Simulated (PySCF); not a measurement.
PySCF input (TPSSh/def2-TZVPD):

```python
from pyscf import gto, scf, dft

mol = gto.M(
    atom='''
    C    -1.94061099    0.06618465    0.16280738
    C    -0.62160910   -0.19048436   -0.42344593
    O    -0.10581581   -0.62061179   -1.34929392
    O     0.52589623    0.45781394    0.69306681
    C     1.95413285    0.15304180    0.49379757
    H    -2.69327212   -0.24422316   -0.56097742
    H    -2.04311369    1.12903427    0.38740779
    H    -2.05625239   -0.50909661    1.08408693
    H     2.11213893    0.15037017   -0.57922365
    H     2.51390368    0.95774325    0.96147219
    H     2.18181966   -0.81658684    0.92807905
    H     0.27265613    0.46268908    1.63001780
    ''',
    basis='def2-tzvpd',
    charge=1,
    spin=0,
    verbose=4,
)

mf = dft.RKS(mol, xc='tpssh').density_fit(auxbasis='def2-universal-jkfit')
mf.grids.level = 3
mf.conv_tol = 1e-9
mf.max_cycle = 100
mf.max_memory = 1500
mf.kernel()
if not mf.converged:
    mf = mf.newton()
    mf.kernel(mf.make_rdm1())
mf.analyze()
```

Output:

```
PySCF version 2.14.0

[INPUT] verbose = 4
[INPUT] num. atoms = 12
[INPUT] num. electrons = 40
[INPUT] charge = 1
[INPUT] spin (= nelec alpha-beta = 2S) = 0
[INPUT] symmetry False subgroup None
[INPUT] Mole.unit = angstrom
[INPUT] Symbol           X                Y                Z      unit          X                Y                Z       unit  Magmom
[INPUT]  1 C     -1.940610990000   0.066184650000   0.162807380000 AA   -3.667223285421   0.125070862150   0.307661359258 Bohr   0.0
[INPUT]  2 C     -0.621609100000  -0.190484360000  -0.423445930000 AA   -1.174670955537  -0.359963271413  -0.800196836262 Bohr   0.0
[INPUT]  3 O     -0.105815810000  -0.620611790000  -1.349293920000 AA   -0.199962900549  -1.172786312776  -2.549795970341 Bohr   0.0
[INPUT]  4 O      0.525896230000   0.457813940000   0.693066810000 AA    0.993799844641   0.865142962608   1.309706456926 Bohr   0.0
[INPUT]  5 C      1.954132850000   0.153041800000   0.493797570000 AA    3.692775897516   0.289207087610   0.933142168276 Bohr   0.0
[INPUT]  6 H     -2.693272120000  -0.244223160000  -0.560977420000 AA   -5.089546685727  -0.461514885676  -1.060093685865 Bohr   0.0
[INPUT]  7 H     -2.043113690000   1.129034270000   0.387407790000 AA   -3.860925315450   2.133565555548   0.732094621623 Bohr   0.0
[INPUT]  8 H     -2.056252390000  -0.509096610000   1.084086930000 AA   -3.885753860082  -0.962053163845   2.048627392921 Bohr   0.0
[INPUT]  9 H      2.112138930000   0.150370170000  -0.579223650000 AA    3.991364114732   0.284158438604  -1.094574063371 Bohr   0.0
[INPUT] 10 H      2.513903680000   0.957743250000   0.961472190000 AA    4.750589458736   1.809872440151   1.816919115486 Bohr   0.0
[INPUT] 11 H      2.181819660000  -0.816586840000   0.928079050000 AA    4.123041610592  -1.543125484524   1.753815226447 Bohr   0.0
[INPUT] 12 H      0.272656130000   0.462689080000   1.630017800000 AA    0.515245411884   0.874355642027   3.080287220166 Bohr   0.0

nuclear repulsion = 184.154610218097
number of shells = 102
number of NR pGTOs = 343
number of NR cGTOs = 254
basis = def2-tzvpd
ecp = {}

******** <class 'pyscf.df.df_jk.DFRKS'> ********
method = DFRKS
initial guess = minao
damping factor = 0
level_shift factor = 0
DIIS = <class 'pyscf.scf.diis.CDIIS'>
diis_start_cycle = 1
diis_space = 8
diis_damp = 0
SCF conv_tol = 1e-09
SCF conv_tol_grad = None
SCF max_cycles = 100
direct_scf = False
XC library pyscf.dft.libxc version 7.1.2
    S. Lehtola, C. Steigemann, M. J. T. Oliveira, and M. A. L. Marques,  SoftwareX 7, 1–5 (2018)
XC functionals = tpssh
    V. N. Staroverov, G. E. Scuseria, J. Tao, and J. P. Perdew,  J. Chem. Phys. 119, 12129 (2003)
radial grids:
    Treutler-Ahlrichs [JCP 102, 346 (1995); DOI:10.1063/1.469408] (M4) radial grids

becke partition: Becke, JCP 88, 2547 (1988); DOI:10.1063/1.454033
pruning grids: <function nwchem_prune>
grids dens level: 3
symmetrized grids: False
atomic radii adjust function: <function treutler_atomic_radii_adjust>
small_rho_cutoff = 0
Set gradient conv threshold to 3.16228e-05
Initial guess from minao.
tot grids = 139176
******** <class 'pyscf.df.df.DF'> ********
[...]
cycle= 11 E= -268.803702186242  delta_E= -4.5e-11  |g|= 5.61e-06  |ddm|= 1.98e-05
  HOMO = -0.521570105688781  LUMO = -0.25671165844593  gap/eV = 7.20717
Extra cycle  E= -268.803702186239  delta_E= 2.79e-12  |g|= 6.53e-06  |ddm|= 1.01e-05
converged SCF energy = -268.803702186239
**** SCF Summaries ****
Total Energy =                        -268.803702186239036
Nuclear Repulsion Energy =             184.154610218097275
One-electron Energy =                 -720.872383057559887
Two-electron Energy =                  267.914070653223575
Two-electron Coulomb Energy =          303.709113721264373
DFT Exchange-Correlation Energy =      -35.795043068040783
HOMO-LUMO gap [eV] =                     7.207165448583023
**** MO energy ****
MO #1   energy= -19.3479210586591  occ= 2
MO #2   energy= -19.3254630402867  occ= 2
MO #3   energy= -10.48673647518    occ= 2
MO #4   energy= -10.3638058394458  occ= 2
MO #5   energy= -10.3494569412596  occ= 2
MO #6   energy= -1.32570735822209  occ= 2
MO #7   energy= -1.2670307706322   occ= 2
MO #8   energy= -0.97717991415443  occ= 2
MO #9   energy= -0.893990388868222 occ= 2
MO #10  energy= -0.793692350416922 occ= 2
MO #11  energy= -0.729604205882687 occ= 2
MO #12  energy= -0.703850654202483 occ= 2
MO #13  energy= -0.68234186005985  occ= 2
MO #14  energy= -0.66924442524551  occ= 2
MO #15  energy= -0.639987187064442 occ= 2
MO #16  energy= -0.61399465382716  occ= 2
MO #17  energy= -0.598207850839275 occ= 2
MO #18  energy= -0.583513958599117 occ= 2
MO #19  energy= -0.554646435022356 occ= 2
MO #20  energy= -0.521570105688781 occ= 2
MO #21  energy= -0.25671165844593  occ= 0
MO #22  energy= -0.215840924234413 occ= 0
MO #23  energy= -0.1730497151488   occ= 0
MO #24  energy= -0.132913650859102 occ= 0
MO #25  energy= -0.121817456735632 occ= 0
MO #26  energy= -0.107715055917558 occ= 0
MO #27  energy= -0.0984436100637048 occ= 0
MO #28  energy= -0.0785577356129289 occ= 0
MO #29  energy= -0.0718300558102535 occ= 0
MO #30  energy= -0.0673355345406627 occ= 0
MO #31  energy= -0.0620585020420598 occ= 0
MO #32  energy= -0.0592943077873516 occ= 0
MO #33  energy= -0.0499189994482703 occ= 0
MO #34  energy= -0.0402752698553812 occ= 0
MO #35  energy= -0.0201342942144426 occ= 0
MO #36  energy= -0.0115183267863667 occ= 0
MO #37  energy= -0.00878592948736084 occ= 0
MO #38  energy= 0.00925957687385736 occ= 0
MO #39  energy= 0.0124787632779952 occ= 0
MO #40  energy= 0.0228127447078634 occ= 0
MO #41  energy= 0.0300013747791205 occ= 0
MO #42  energy= 0.039683654760877  occ= 0
MO #43  energy= 0.0526655818864412 occ= 0
MO #44  energy= 0.0629401369924948 occ= 0
MO #45  energy= 0.0763236347560059 occ= 0
MO #46  energy= 0.0808237108533585 occ= 0
MO #47  energy= 0.0856498512227835 occ= 0
MO #48  energy= 0.0922709764109316 occ= 0
MO #49  energy= 0.100094941795509  occ= 0
MO #50  energy= 0.112052379720524  occ= 0
MO #51  energy= 0.122531641863454  occ= 0
MO #52  energy= 0.123550137267652  occ= 0
MO #53  energy= 0.128377187341135  occ= 0
MO #54  energy= 0.132543853803984  occ= 0
MO #55  energy= 0.143725253254588  occ= 0
MO #56  energy= 0.152977882972826  occ= 0
MO #57  energy= 0.157700698631718  occ= 0
MO #58  energy= 0.163351307403046  occ= 0
MO #59  energy= 0.171689876689721  occ= 0
MO #60  energy= 0.175838405318567  occ= 0
MO #61  energy= 0.179312499350354  occ= 0
MO #62  energy= 0.186183825132505  occ= 0
MO #63  energy= 0.197117762173322  occ= 0
MO #64  energy= 0.200839961854461  occ= 0
MO #65  energy= 0.212803927677992  occ= 0
MO #66  energy= 0.221045037522299  occ= 0
MO #67  energy= 0.22737109429759   occ= 0
MO #68  energy= 0.232231208905073  occ= 0
MO #69  energy= 0.255727932144224  occ= 0
MO #70  energy= 0.257899548883195  occ= 0
MO #71  energy= 0.260309509540915  occ= 0
MO #72  energy= 0.272892119752231  occ= 0
MO #73  energy= 0.275996391197796  occ= 0
MO #74  energy= 0.289007737954582  occ= 0
MO #75  energy= 0.297148273227283  occ= 0
MO #76  energy= 0.302931456666894  occ= 0
MO #77  energy= 0.306458179764757  occ= 0
MO #78  energy= 0.321196247389263  occ= 0
MO #79  energy= 0.334510346762762  occ= 0
MO #80  energy= 0.345509693322018  occ= 0
MO #81  energy= 0.350888394274333  occ= 0
MO #82  energy= 0.366093695545914  occ= 0
MO #83  energy= 0.375089366580195  occ= 0
MO #84  energy= 0.379074512686831  occ= 0
MO #85  energy= 0.400302321981604  occ= 0
MO #86  energy= 0.406315420821067  occ= 0
MO #87  energy= 0.422293438909746  occ= 0
MO #88  energy= 0.434455752598333  occ= 0
MO #89  energy= 0.445170288380029  occ= 0
MO #90  energy= 0.449336833449795  occ= 0
MO #91  energy= 0.471255523041519  occ= 0
MO #92  energy= 0.480821402420363  occ= 0
MO #93  energy= 0.485918493983299  occ= 0
MO #94  energy= 0.499048267866855  occ= 0
MO #95  energy= 0.507148063905238  occ= 0
MO #96  energy= 0.532440705279769  occ= 0
MO #97  energy= 0.540317689036814  occ= 0
MO #98  energy= 0.545945968331961  occ= 0
MO #99  energy= 0.549109666746743  occ= 0
MO #100 energy= 0.552189437105342  occ= 0
MO #101 energy= 0.560540823747994  occ= 0
MO #102 energy= 0.575304694535943  occ= 0
MO #103 energy= 0.583419363246237  occ= 0
MO #104 energy= 0.599356491711996  occ= 0
MO #105 energy= 0.607687771552314  occ= 0
MO #106 energy= 0.628258244030686  occ= 0
MO #107 energy= 0.65057826904676   occ= 0
[...]
```

It need not be the lowest isomer of its formula.
